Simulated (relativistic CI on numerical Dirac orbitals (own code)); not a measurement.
**Level scheme of Rg91+**

Method of calculation: Dirac-Coulomb-Breit CI, separate exchange-only KLI orbitals for each configuration, model QED (radiative potential, 1s self-energy scaled to tabulated hydrogen-like ionisation energies up to Z = 110 and extrapolated), unscaled Slater integrals (own radial code, finite nucleus).

Configurations in the expansion (outside the closed core [Ne]): 3s²3p⁶3d², 3s²3p⁵3d³, 3s3p⁶3d³, 3s²3p⁶3d4s, 3s²3p⁶3d4p, 3s²3p⁶3d4d, 3s²3p⁵3d²4s, 3s²3p⁶3d4f, 3s²3p⁶4s², 3s²3p⁵3d²4p, 3s²3p⁶4s4p, 3p⁶3d⁴, 3p⁵3d⁵, 3p⁵3d⁴4s. Double excitations out of closed p, d and f shells are left out; levels of such configurations are missing from the list, as are those of other unlisted configurations, and high levels can miss mixing partners. These lack a partner that the ground configuration has and come out too high: 3s²3p⁵3d²4p.

The lowest level is 3s²3p⁶3d² ³F2, with 69 % of that term; Hund's rules for 3s²3p⁶3d² give ³F with J = 2, in agreement.

```csv
No.,Configuration,Term,J,E (10³ cm⁻¹),%,Landé g,jj configuration (%)
1,3s²3p⁶3d²,³F,2,0.0,69,0.759,3d3/2^2 (100)
2,3s²3p⁶3d²,³P,0,356.5,63,,3d3/2^2 (100)
3,3s²3p⁵3d³,³D°,2,3828.1,28,1.045,3p3/2^3 3d3/2^3 (100)
4,3s²3p⁵3d³,³P°,1,3937.9,25,1.024,3p3/2^3 3d3/2^3 (99)
5,3s²3p⁶3d²,³F,3,3951.7,100,1.052,3d3/2 3d5/2 (100)
6,3s²3p⁵3d³,³F°,3,3952.7,26,1.033,3p3/2^3 3d3/2^3 (100)
7,3s²3p⁵3d³,³P°,0,3965.9,53,,3p3/2^3 3d3/2^3 (100)
8,3s²3p⁶3d²,³P,2,4094.5,50,1.140,3d3/2 3d5/2 (100)
9,3s²3p⁶3d²,¹G,4,4130.6,78,1.024,3d3/2 3d5/2 (100)
10,3s²3p⁶3d²,³P,1,4183.5,100,1.473,3d3/2 3d5/2 (100)
11,3s²3p⁵3d³,⁵F°,3,7639.1,37,1.224,3p3/2^3 3d3/2^2 3d5/2 (100)
12,3s²3p⁵3d³,⁵G°,4,7706.7,33,1.155,3p3/2^3 3d3/2^2 3d5/2 (100)
13,3s²3p⁵3d³,³P°,2,7739.2,22,1.327,3p3/2^3 3d3/2^2 3d5/2 (100)
14,3s²3p⁵3d³,³H°,6,7771.4,41,1.073,3p3/2^3 3d3/2^2 3d5/2 (100)
15,3s²3p⁵3d³,³G°,5,7796.2,35,1.104,3p3/2^3 3d3/2^2 3d5/2 (100)
16,3s²3p⁵3d³,⁵D°,2,7801.7,38,1.214,3p3/2^3 3d3/2^2 3d5/2 (99)
17,3s²3p⁵3d³,⁵D°,1,7810.3,38,0.979,3p3/2^3 3d3/2^2 3d5/2 (100)
18,3s²3p⁵3d³,³H°,4,7830.0,26,1.016,3p3/2^3 3d3/2^2 3d5/2 (100)
19,3s²3p⁵3d³,³G°,3,7831.6,42,1.035,3p3/2^3 3d3/2^2 3d5/2 (100)
20,3s²3p⁵3d³,⁵D°,0,7841.7,42,,3p3/2^3 3d3/2^2 3d5/2 (100)
21,3s²3p⁵3d³,³G°,4,7912.4,38,1.069,3p3/2^3 3d3/2^2 3d5/2 (100)
22,3s²3p⁵3d³,³D°,2,7953.7,34,1.187,3p3/2^3 3d3/2^2 3d5/2 (100)
23,3s²3p⁵3d³,³S°,1,7973.6,31,1.614,3p3/2^3 3d3/2^2 3d5/2 (100)
24,3s²3p⁵3d³,³G°,3,7983.0,27,1.091,3p3/2^3 3d3/2^2 3d5/2 (99)
25,3s²3p⁵3d³,¹H°,5,8005.1,33,1.037,3p3/2^3 3d3/2^2 3d5/2 (100)
26,3s²3p⁶3d²,³F,4,8008.1,78,1.165,3d5/2^2 (100)
27,3s²3p⁶3d²,¹D,2,8144.6,48,1.174,3d5/2^2 (100)
28,3s²3p⁵3d³,³F°,4,8222.2,49,1.182,3p3/2^3 3d3/2^2 3d5/2 (100)
29,3s²3p⁵3d³,³P°,2,8284.1,25,1.120,3p3/2^3 3d3/2^2 3d5/2 (100)
30,3s²3p⁵3d³,³G°,3,8373.6,51,0.887,3p3/2^3 3d3/2^2 3d5/2 (100)
31,3s²3p⁵3d³,³D°,1,8382.0,48,0.682,3p3/2^3 3d3/2^2 3d5/2 (99)
32,3s²3p⁵3d³,³F°,2,8410.8,45,0.873,3p3/2^3 3d3/2^2 3d5/2 (100)
33,3s²3p⁵3d³,³D°,3,8438.9,44,1.173,3p3/2^3 3d3/2^2 3d5/2 (100)
34,3s²3p⁶3d²,¹S,0,8480.3,63,,3d5/2^2 (100)
35,3s²3p⁵3d³,¹P°,1,8774.6,33,1.009,3p3/2^3 3d3/2^2 3d5/2 (99)
36,3s²3p⁵3d³,⁵F°,4,11601.5,35,1.227,3p3/2^3 3d3/2 3d5/2^2 (100)
37,3s²3p⁵3d³,⁵G°,5,11648.4,51,1.195,3p3/2^3 3d3/2 3d5/2^2 (100)
38,3s²3p⁵3d³,⁵G°,6,11684.5,46,1.154,3p3/2^3 3d3/2 3d5/2^2 (100)
39,3s²3p⁵3d³,³D°,2,11710.0,31,1.142,3p3/2^3 3d3/2 3d5/2^2 (100)
40,3s²3p⁵3d³,³I°,7,11754.4,100,1.112,3p3/2^3 3d3/2 3d5/2^2 (100)
41,3s²3p⁵3d³,³G°,5,11803.6,37,1.131,3p3/2^3 3d3/2 3d5/2^2 (100)
42,3s²3p⁵3d³,³F°,4,11819.0,29,1.190,3p3/2^3 3d3/2 3d5/2^2 (100)
43,3s²3p⁵3d³,³G°,3,11819.2,24,1.129,3p3/2^3 3d3/2 3d5/2^2 (100)
44,3s²3p⁵3d³,³P°,1,11837.0,59,1.476,3p3/2^3 3d3/2 3d5/2^2 (100)
45,3s²3p⁵3d³,³D°,2,11845.4,32,1.372,3p3/2^3 3d3/2 3d5/2^2 (100)
```

Energies count from the lowest computed level; ° marks odd parity. Filled j subshells are mostly left out of the jj labels.

The mean weight of the leading LS term, summed over parents, in these 45 levels is 45 %, and that of the leading jj configuration (from the same eigenvectors) 100 %, so jj coupling describes them better and the LS labels are nominal.

At this charge energies of transitions that change n are usually good to better than 1 %, and those within a shell (Δn = 0) to a few per cent.

LS names give the leading component of a level, which can be under half, so a name can repeat, a term be missing and a line seem to break the LS rules.

Cost: the run behind this took 1.5 s (wall time) on one thread of Arm Neoverse N1. The host was shared, so the time is rough.
